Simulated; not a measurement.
Trial structure: TiH3, start shape: pyramidal, angles summing to 284°.

```xyz
4

Ti     0.0000     0.0000     0.7656
H      1.6336     0.0000    -0.2552
H     -0.8168     1.4148    -0.2552
H     -0.8168    -1.4148    -0.2552
```
Charge 0, spin multiplicity 2.

Q: What does the optimisation end at, by Hartree-Fock/def2-TZVP, unrestricted?

A: After 6 energy evaluations the energy has fallen by 32.2 kcal/mol and the intended bonds are there, in a shape that is trigonal planar. The end point (D3h): minimum.

Final distances Ti1–H2 1.769 Å, Ti1–H3 1.769 Å, Ti1–H4 1.769 Å; angles at Ti1 120, 120, 120°.

At the end point <S²> = 0.77. The multiplicity was held at 2; other spin states were not compared, and one may lie lower. Bonds are judged by distance (1.2 times the sum of covalent radii, 1.32 for bridging hydrogen, 1.5 where pieces are held stiffly; atoms across a flat four-ring of two O, N, S or halogen bridges, and doubly bridged s-block atoms, are not joined).
